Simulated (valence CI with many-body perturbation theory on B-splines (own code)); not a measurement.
# Fm⁸⁷⁺: E2, M1 decay

Calculated by configuration interaction combined with many-body perturbation theory (CI+MBPT): three valence electrons over a frozen Dirac-Fock core [Ne], a basis of 11 s, 11 p, 10 d, 8 f, 5 g, 2 h functions for each j, with the one-electron correlation potential Σ1 (screened to all orders), the two-electron term Σ2, the three-electron term Σ3, Breit, model QED; selected single and double excitations, second order for the rest, scaled by the run's own slope (own B-spline code, finite nucleus).

The last digits are not significant, and no measured levels were compared; by estimate large intervals hold to a few tenths of a per cent, small ones and those within an open d or f shell to about a per cent.

Lines 1 to 14 of 14 in falling wavelength, among levels below 7341.4 eV, chosen from the decays that carry over 1 % of a level's rate. Wavelengths and rates use the calculated energies. Electric multipoles are in the length gauge, E1 and E2 with the static RPA response of the core. Weak lines are less certain than strong ones. Lines between different terms over intervals too small for the method are left out, as are lines whose strength nearly cancels.

Levels are named by their leading jj configuration (3d3/2^4 stands for four electrons in 3d with j = 3/2), which in mixed levels can hold well under half, so a name can repeat and another be missing. Letters in brackets count levels of one name in rising energy.

```
λ vac (Å)                       Upper                       Lower  Type   A (s⁻¹)  Branch %
    7.899      (3s 3p3/2 3d5/2) J=9/2      (3s 3p1/2 3d5/2) J=7/2    M1  1.78e+10      88.1
    7.899      (3s 3p3/2 3d5/2) J=9/2      (3s 3p1/2 3d5/2) J=7/2    E2  6.98e+08       3.4
    7.874  (3s 3p1/2 3p3/2) J=3/2 [a]          (3s 3p1/2^2) J=1/2    M1  1.87e+10       5.8
    7.782      (3s 3p3/2 3d5/2) J=9/2  (3s 3p1/2 3d5/2) J=5/2 [a]    E2  1.33e+09       6.6
    7.737      (3s 3p1/2 3p3/2) J=5/2          (3s 3p1/2^2) J=1/2    E2  1.81e+09       4.8
    7.638          (3s^2 3p3/2) J=3/2          (3s^2 3p1/2) J=1/2    M1  1.80e+10      46.7
    7.638          (3s^2 3p3/2) J=3/2          (3s^2 3p1/2) J=1/2    E2  2.25e+09       5.8
    5.736  (3s 3p1/2 3d3/2) J=3/2 [a]          (3s^2 3p1/2) J=1/2    E2  1.62e+09       1.2
    5.656      (3s 3p1/2 3d3/2) J=5/2          (3s^2 3p1/2) J=1/2    E2  6.05e+09       9.4
    5.588       (3p1/2^2 3d3/2) J=3/2          (3s 3p1/2^2) J=1/2    E2  9.60e+09       3.0
    4.846  (3s 3p1/2 3d5/2) J=5/2 [b]          (3s^2 3p1/2) J=1/2    E2  2.22e+10       1.6
    4.840   (3p1/2 3d3/2 3d5/2) J=9/2      (3s 3p1/2 3d3/2) J=5/2    E2  1.78e+10       1.3
    4.821       (3p1/2^2 3d5/2) J=5/2          (3s 3p1/2^2) J=1/2    E2  1.91e+10       1.3
    2.447          (3s^2 4p1/2) J=1/2          (3s^2 3p3/2) J=3/2    E2  1.39e+12       1.5
```

Time and hardware: a run of the calculation behind this took 68 s of wall time on one thread of Arm Neoverse V1. The host was shared, so the time is rough.
